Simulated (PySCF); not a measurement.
**Removing the step error of a finite difference**

System: germanium monoxide (GeO), singlet, geometry from GFN2-xTB. Level: HF/aug-cc-pVDZ, polarisability in PySCF. Sums are taken with unrounded values, so a last digit can differ.

Second differences of the energy in a field along z gave a polarisability along z of 33.530 bohr³ at step 0.005 and 33.790 bohr³ at step 0.02 (atomic units).

**Question.** Extrapolate to zero step.

**Answer.** The leading error of a symmetric difference goes as h², so A(h) = A0 + c h². Then c = (33.790 - (33.530))/(0.02² - 0.005²) = 692 (atomic units) and A0 = 33.530 - c × 0.005² = 33.513 bohr³. The analytic value from the same program and level is 33.514 bohr³: the smaller step missed it by 0.017, the extrapolation by -0.001.
